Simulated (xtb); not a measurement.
H$_{6}$Al$_{2}$O$_{6}$, singlet, at a GFN2-xTB geometry (such geometries of metal compounds can be far from the true shape).

Here is a job for xtb.
```
$ xtb mol.xyz --gfn 2 --alpb dmf --json

# file mol.xyz
14

Al     1.35687364     0.10069769     0.03531370
Al    -1.35687364    -0.10069769    -0.03531370
O     -0.09048847     1.20743213     0.03386192
H     -0.16160947     2.15643458     0.06047628
O      2.01487826     0.10750758     1.55086135
H      2.79264014     0.15094617     2.08034506
O      2.30547994     0.20976127    -1.31868341
H      2.27973047     0.23429382    -2.26226327
O      0.09048847    -1.20743213    -0.03386192
H      0.16160947    -2.15643458    -0.06047628
O     -2.30547994    -0.20976127     1.31868341
H     -2.27973047    -0.23429382     2.26226327
O     -2.01487826    -0.10750758    -1.55086135
H     -2.79264014    -0.15094617    -2.08034506
```

What does this run give for the partial charges in atom order, dipole moment?


| Item | Value |
|---|---|
| partial charges in atom order | Al1 0.48, Al2 0.48, O3 -0.42, H4 0.37, O5 -0.57, H6 0.36, O7 -0.58, H8 0.36, O9 -0.42, H10 0.37, O11 -0.58, H12 0.36, O13 -0.57, H14 0.36 |
| dipole moment | 0.00 D |
